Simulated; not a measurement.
Values are calculated unless marked as measured or tabulated.
Fractional charge and spin in the 7s shell of meitnerium: the spin-up occupation runs from 0 to 1 and the spin-down occupation from 0 to 1; the fullest corner is Mt, [Rn] 5f14 6d(up 3.5, down 3.5) 7s(up 1, down 1). Level of theory: scalar-relativistic Kohn-Sham, PBE, spin-polarised, spherical densities, point nucleus (a radial shooting solver on a logarithmic mesh with Libxc functionals). Energy (eV) above the fullest corner. The planes named below are the two flat planes that join the four corners, with an edge along up + down = one added electron.

down \ up,0,0.5,1
0,31.841,20.808,11.760
0.5,20.808,11.939,4.974
1,11.760,4.974,0.000

Corners above the fullest one (they belong to Mt+ and the next ion): (up 1, down 0) 11.760 eV, (up 0, down 1) 11.760 eV, (up 0, down 0) 31.841 eV. With half an added electron in each spin the energy lies 0.180 eV from the planes, and with half an added electron in spin up alone -0.992 eV. The planes are only a guide here: the flat-plane condition holds for ground states with one frontier orbital, while this shell lies below other occupied shells, so the corners above the fullest one are inner-hole states and not the ground states of those ions.

Timing: 6 timed runs behind this needed 0.31 to 2.8 s of wall time each (median 0.33 s), on one thread (processor not recorded).
